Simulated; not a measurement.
Reactions of CH6N2OSi, SMILES `NC1(N)O[SiH2]1`.

Computed with an electronic-structure code on PBE0-D4/def2-TZVP structures; ΔE is electronic, products minus reactants. CCSD(T)/CBS is the MP2 limit (def2-TZVPP, def2-QZVPP) plus CCSD(T) − MP2 in def2-TZVPP, frozen cores. This one scheme is used for every species, atoms too. Functionals use def2-TZVPP. Open shells (•) are unrestricted, without spin–orbit coupling. Spin–orbit coupling would lower the free atoms: a little for C, O, Si. Each species was taken in one conformer, which may not be the lowest.

```csv
reaction,HF/CBS(def2) (kJ/mol),r2SCAN-D4 (kJ/mol),PBE-D4 (kJ/mol),CCSD/CBS(def2) (kJ/mol),CCSD(T)/CBS(def2) (kJ/mol)
`NC1(N)O[SiH2]1` + H₂ → `NC1O[SiH2]1` + NH₃,-85,-64,-62,-73,-69
`NC1(N)O[SiH2]1` → C• + 6 H• + 2 N• + O• + Si•,2555,3898,4022,3827,3904
`NC1(N)O[SiH2]1` → `C=N[SiH](N)O`,-332,-267,-244,-293,-287
`NC1(N)O[SiH2]1` → `NC(=O)N[SiH3]`,-235,-186,-174,-182,-177
`NC1(N)O[SiH2]1` → `N[Si]1(O)CN1`,-241,-219,-199,-234,-228
`NC1(N)O[SiH2]1` + H–F → `NC1(F)O[SiH2]1` + NH₃,-18,-11,-6,2,4
```

Largest T1 diagnostic: 0.014, for `NC1O[SiH2]1`.

Wall times of runs on species here (2 to 11 atoms): CCSD(T)/def2-QZVPP single point (3 runs), 0.15 to 10 s each on 2 threads; CCSD(T)/def2-TZVPP single point (9 runs), 0.1 s to 3.4 min each on 2 to 4 threads. They ran on various AMD EPYC, Arm Neoverse and Intel Xeon processors (where recorded). Some hosts were shared, and the program was a development build.
